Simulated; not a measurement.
Molecular dynamics of Ti$_{16}$HCl

input.yaml

```yaml
crystal:
  lattice:
    - [5.9, 0.0, 0.0]
    - [2.95, 5.10955, 0.0]
    - [0.0, 0.0, 22.0269]
  atoms:
    - { symbol: Ti, position: [-0.1666667, 0.3333333, 0.045399] }
    - { symbol: Ti, position: [0.3333333, 0.3333333, 0.045399] }
    - { symbol: Ti, position: [-0.1666667, 0.8333333, 0.045399] }
    - { symbol: Ti, position: [0.3333333, 0.8333333, 0.045399] }
    - { symbol: Ti, position: [0.0, 0.0, 0.1517372] }
    - { symbol: Ti, position: [0.5, 0.0, 0.1517372] }
    - { symbol: Ti, position: [0.0, 0.5, 0.1517372] }
    - { symbol: Ti, position: [0.5, 0.5, 0.1517372] }
    - { symbol: Ti, position: [-0.1666667, 0.3333333, 0.2580754] }
    - { symbol: Ti, position: [0.3333333, 0.3333333, 0.2580754] }
    - { symbol: Ti, position: [-0.1666667, 0.8333333, 0.2580754] }
    - { symbol: Ti, position: [0.3333333, 0.8333333, 0.2580754] }
    - { symbol: Ti, position: [0.0, 0.0, 0.3644135] }
    - { symbol: Ti, position: [0.5, 0.0, 0.3644135] }
    - { symbol: Ti, position: [0.0, 0.5, 0.3644135] }
    - { symbol: Ti, position: [0.5, 0.5, 0.3644135] }
    - { symbol: Cl, position: [0.685062, 0.6763089, 0.615996] }
    - { symbol: H, position: [0.4787695, 0.6822442, 0.6364256] }
basis:
  ecutwfc: 420.0
kpoints:
  mp_grid: { grid: [2, 2, 1] }
hamiltonian:
  xc: pbe
scf:
  occupations: { method: fermi_dirac, width: 0.15 }
  lower_state_search: "off"
md:
  timestep: 0.5
  n_steps: 500
  ensemble: nve
  initial_velocities: zero
  seed: 255599
  initial_site_velocities:
    - { site: 16, velocity: [0.009353, 0.0, -0.011146] }
    - { site: 17, velocity: [0.009353, 0.0, -0.011146] }
  constraints: [{ sites: [0, 1, 2, 3] }]
```

Launched with:

```bash
$ dft run input.yaml --threads 2 --pin off --max-ram 5120MiB --backend cpu --events-out ev --progress --plain --runs-dir out
```

It starts from an unrelaxed structure (largest force component 0.63 eV/Å).

Output, in part (step lines):

```
md step     0: t =     0.00 fs  T =   221.0 K  F+E_penalty+E_count = -41084.20999464 eV  E_kin = 0.399988 eV  conserved = -41083.81000672 eV  (10 SCF iters)
md step     1: t =     0.50 fs  T =   221.2 K  F+E_penalty+E_count = -41084.21023031 eV  E_kin = 0.400222 eV  conserved = -41083.81000801 eV  (5 SCF iters)
md step     2: t =     1.00 fs  T =   221.5 K  F+E_penalty+E_count = -41084.21081466 eV  E_kin = 0.400803 eV  conserved = -41083.81001159 eV  (5 SCF iters)
md step     3: t =     1.50 fs  T =   222.0 K  F+E_penalty+E_count = -41084.21169175 eV  E_kin = 0.401675 eV  conserved = -41083.81001637 eV  (5 SCF iters)
md step     4: t =     2.00 fs  T =   222.6 K  F+E_penalty+E_count = -41084.21278769 eV  E_kin = 0.402767 eV  conserved = -41083.81002091 eV  (5 SCF iters)
md step     5: t =     2.50 fs  T =   223.3 K  F+E_penalty+E_count = -41084.21403287 eV  E_kin = 0.404009 eV  conserved = -41083.81002382 eV  (3 SCF iters)
md step     6: t =     3.00 fs  T =   224.0 K  F+E_penalty+E_count = -41084.21538213 eV  E_kin = 0.405358 eV  conserved = -41083.81002423 eV  (2 SCF iters)
md step     7: t =     3.50 fs  T =   224.8 K  F+E_penalty+E_count = -41084.21682683 eV  E_kin = 0.406805 eV  conserved = -41083.81002231 eV  (5 SCF iters)
[... lines left out ...]
md step   499: t =   249.50 fs  T =   398.1 K  F+E_penalty+E_count = -41084.53039212 eV  E_kin = 0.720358 eV  conserved = -41083.81003442 eV  (3 SCF iters)
md step   500: t =   250.00 fs  T =   394.6 K  F+E_penalty+E_count = -41084.52412159 eV  E_kin = 0.714090 eV  conserved = -41083.81003171 eV  (6 SCF iters)
```

The steps, from the saved trajectory:

```tsv
time (fs)	T (K)	potential energy less start (eV)	conserved less start (meV/atom)
0.0	221	0.000	0.00
8.0	238	-0.031	0.00
16.0	281	-0.109	0.00
24.0	339	-0.213	0.00
32.0	392	-0.310	0.00
40.0	422	-0.364	0.00
48.0	417	-0.354	0.00
56.0	378	-0.284	0.00
64.0	328	-0.194	0.00
72.0	300	-0.143	0.00
80.0	310	-0.161	0.00
88.0	353	-0.239	0.00
96.0	404	-0.331	0.00
104.0	440	-0.396	0.00
112.0	452	-0.417	0.00
120.0	440	-0.396	0.00
128.0	412	-0.346	0.00
136.0	380	-0.288	0.00
144.0	354	-0.240	0.00
152.0	350	-0.234	0.00
160.0	376	-0.281	0.00
168.0	423	-0.366	0.00
176.0	464	-0.439	0.00
184.0	463	-0.438	0.00
192.0	412	-0.346	0.00
200.0	340	-0.215	0.00
208.0	295	-0.135	0.00
216.0	313	-0.167	0.00
224.0	374	-0.277	0.00
232.0	429	-0.376	0.00
240.0	441	-0.399	0.00
248.0	408	-0.339	0.00
```

The run went to its last step. The conserved energy stayed within 0.0033 meV per atom of its start (net change -0.0014 meV per atom), so the integration is sound. A run of 0.25 ps of so small a system gives no equilibrium averages. Limits of this set-up: coarse k mesh, slab without dipole correction, no dispersion correction for a molecule that may bind weakly.

Mean squared displacements from the first frame to the last: Ti 0.09 Å², Cl 13.87 Å², H 15.22 Å².

Last frame:

```xyz
18
Lattice="5.9000 0.0000 0.0000 2.9500 5.1095 0.0000 0.0000 0.0000 22.0269" Properties=species:S:1:pos:R:3
Ti 0.000 1.703 1.000
Ti 2.950 1.703 1.000
Ti 1.475 4.258 1.000
Ti 4.425 4.258 1.000
Ti -0.003 0.001 3.051
Ti 2.953 0.000 3.052
Ti 1.474 2.557 3.055
Ti 4.425 2.552 3.048
Ti 0.013 1.707 5.380
Ti 2.935 1.711 5.383
Ti 1.478 4.247 5.409
Ti 4.422 4.260 5.347
Ti 0.025 0.009 7.612
Ti 2.922 0.001 7.593
Ti 1.473 2.543 7.649
Ti 4.436 2.565 7.581
Cl 8.374 3.438 10.669
H 7.079 3.568 10.827
```

The run took 19 min on 2 threads of AMD EPYC 9R45 96-Core Processor (Zen 5) (shared host), peak memory 1.6 GiB.
